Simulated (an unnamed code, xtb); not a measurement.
One start, two levels: Ta(O)F3 (intended: SMILES [O]=[Ta]([F])([F])[F]), all coordinates scaled by 1.25.

```xyz
5

Ta    -0.0169    -0.0016    -0.0240
O     -1.2171     0.0677    -1.7776
F      1.5130     1.7085    -0.0855
F      1.0818    -2.0119     0.0705
F     -1.3608     0.2373     1.8165
```
Charge 0, spin multiplicity 1.

With GFN2-xTB (xtb 6.7.1) the first stationary point (minimum) lies 260.7 kJ/mol below the start; the intended bonds are there; point group C3v.

What does PBE-D3(BJ)/def2-TZVP with def2 ECPs, restricted as run in the unnamed code give from the same start?

The same connectivity: the first stationary point (minimum) lies 655.1 kJ/mol below the start; the intended bonds are there; point group C3v.
Bonds (Å): Ta1–O2 1.727, Ta1–F3 1.883, Ta1–F4 1.883, Ta1–F5 1.883; angles (°): O2–Ta1–F3 107.3, O2–Ta1–F4 107.3, O2–Ta1–F5 107.3, F3–Ta1–F4 111.6, F3–Ta1–F5 111.6, F4–Ta1–F5 111.6. Spin–orbit coupling is left out, which matters for heavy atoms. Bonds are judged by distance (1.2 times the sum of covalent radii, 1.32 for bridging hydrogen, 1.5 where pieces are held stiffly; atoms across a flat four-ring of two O, N, S or halogen bridges, and doubly bridged s-block atoms, are not joined).
